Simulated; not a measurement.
A series of barriers

Insertion of a multiple bond into an element–hydrogen or element–carbon bond (the π bond opens): in every member these bonds form or tighten: Al–C, C–C; these break or loosen: Al–C. Only the spectator groups change.

Gas-phase electronic energies, without zero-point energy, by CCSD(T) at an estimated basis limit (MP2 extrapolated from triple and quadruple zeta, plus CCSD(T) − MP2 in triple zeta); the program, def2-TZVPP and QZVPP, frozen cores, on PBE0-D4/def2-TZVP structures. Extrapolation: Hartree–Fock as exp(−7.88 √X), correlation as X^−2.97. All energies, in kJ/mol, count from the separated reactants, without counterpoise correction; the start and end structures are the complexes reached by relaxing down from the saddle, and deeper ones may exist. Brackets give SMILES, or, where every atom is bracketed, only which atoms are joined. Steps whose reference was doubtful or whose search ended elsewhere are left out.

| reactants | products | start structure | saddle | end structure | saddle by PBE-D4/TZ |
| --- | --- | --- | --- | --- | --- |
| CH₃AlCl₂ ([CH3][Al]([Cl])[Cl]) + C₂H₄ (C=C) | C₃H₇AlCl₂ ([CH3][CH2][CH2][Al]([Cl])[Cl]) | -46.4 | 77.4 | -94.0 | 45.8 |
| CH₅Al ([CH3][AlH2]) + C₂H₄ (C=C) | C₃H₉Al ([CH3][CH2][CH2][AlH2]) | -43.2 | ? | -91.2 | 33.1 |
| C₃H₉Al ([CH3][Al]([CH3])[CH3]) + C₂H₂ (C#C) | C₅H₁₁Al ([CH3][CH][CH][Al]([CH3])[CH3]) | -33.2 | 53.3 | -163.3 | 12.1 |
| C₃H₉Al ([CH3][Al]([CH3])[CH3]) + C₂H₄ (C=C) | C₅H₁₃Al ([CH3][CH2][CH2][Al]([CH3])[CH3]) | -36.2 | 72.3 | -92.4 | 37.5 |

Q: What is the height of the saddle for CH₅Al ([CH3][AlH2]) + C₂H₄ (C=C)? (To be estimated.)

A: Computed: 69.9 kJ/mol relative to the separated reactants, between the members at 53.3 and 72.3; above its start structure the barrier is 69.9 − (-43.2) ≈ 113.1 kJ/mol.

Q: How do the PBE-D4 saddles lie against the coupled-cluster estimate?

A: All lower, by 31.7 to 41.2 kJ/mol.

No T1 diagnostic of these runs exceeds 0.016.

For scale, one of the runs: CCSD(T)/def2-TZVPP, 379 basis functions, launched by `dft run in.yaml --threads 4 --pin off --events-out ev --progress --plain --max-ram 46080MiB --backend cuda --devices 0, --max-vram 37GiB`. Time: 8.5 s of wall clock on 4 CPU threads of an AMD EPYC 7R13 and a share of one NVIDIA H100; the host was shared. Peak host memory: 0.9 GiB.
